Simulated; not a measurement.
Species: the antimony ion Sb32+. Configuration: [Ar] 3d1. Method: Dirac Kohn-Sham, exchange-only PBE, spin-unpolarised, spherical densities, finite nucleus; open shells fill j = l - 1/2 first; Fermi nuclear charge, rms radius 4.6802 fm; computed with a radial shooting solver on a logarithmic mesh with Libxc functionals.

Spin-orbit splittings of the eigenvalues, e(l+1/2) - e(l-1/2), with zeta = 2 splitting/(2l+1) and mean radii in bohr:

shell  occ.  splitting (eV)  zeta (eV)  <r> j=l-1/2  <r> j=l+1/2
2p        6           255.4      170.3       0.1023       0.1077
3p        6           58.91      39.28       0.2902       0.2988
3d        1           13.55      5.421       0.2622       0.2649
4p        0           21.01      14.01       0.5803       0.5920

Cost: the run behind this needed 0.05 s of wall time on one thread (processor not recorded).
